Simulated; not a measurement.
Th45+, 45 electrons, occupied as [Kr] 4d9.

Method: non-relativistic Kohn-Sham, LDA (Slater exchange, Perdew-Wang correlation), spin-unpolarised, spherical densities, point nucleus; relativity is left out, which matters for an element this heavy; computed with a radial shooting solver on a logarithmic mesh with Libxc functionals.

Energy parts (eV):
total: -627095.13
kinetic: 626977.50
electron-nucleus: -1389210.13
Hartree: 143971.61
exchange-correlation: -8834.10

Orbitals (lengths in bohr, moments of r in powers of bohr; <r^-3> diverges for s and p1/2):
| orbital | occ. | eigenvalue (eV) | <r^-3> | <r> |
|---|---|---|---|---|
| 1s | 2 | -97938.26 | - | 0.01681 |
| 2s | 2 | -18592.48 | - | 0.07042 |
| 2p | 6 | -18043.87 | 26240 | 0.05939 |
| 3s | 2 | -6129.532 | - | 0.1739 |
| 3p | 6 | -5868.893 | 6041 | 0.1649 |
| 3d | 10 | -5384.284 | 1091 | 0.1430 |
| 4s | 2 | -2771.595 | - | 0.3467 |
| 4p | 6 | -2652.372 | 1903 | 0.3426 |
| 4d | 9 | -2436.849 | 330.5 | 0.3305 |
| 5s | 0 | -1573.100 | - | 0.5939 |
| 5p | 0 | -1515.174 | 796.9 | 0.5962 |

The highest occupied level is 4d at -2436.8 eV. For comparison, the ionisation energy in NIST's Atomic Spectra Database is 2455 eV (theoretical). In exact Kohn-Sham theory the highest level is minus the ionisation energy, but local and semilocal functionals leave it too shallow, through self-interaction and a potential that decays too fast; potentials with the right tail come closer. Virial ratio -V/T = 2.00019. Summed over all electrons, <r^2> = 2.720 bohr^2, which gives a Langevin (diamagnetic) susceptibility term of -2.15 x 10^-6 cm^3/mol. The electron density at the nucleus is 5.252e+05 e/bohr^3. The density falls to 0.001 e/bohr^3 at r = 0.94 bohr.

Beside tabulated values, note that spin-unpolarised runs miss the spin-polarisation part of the exchange energy of open shells.

The run behind this needed 0.08 s on one thread (processor not recorded).
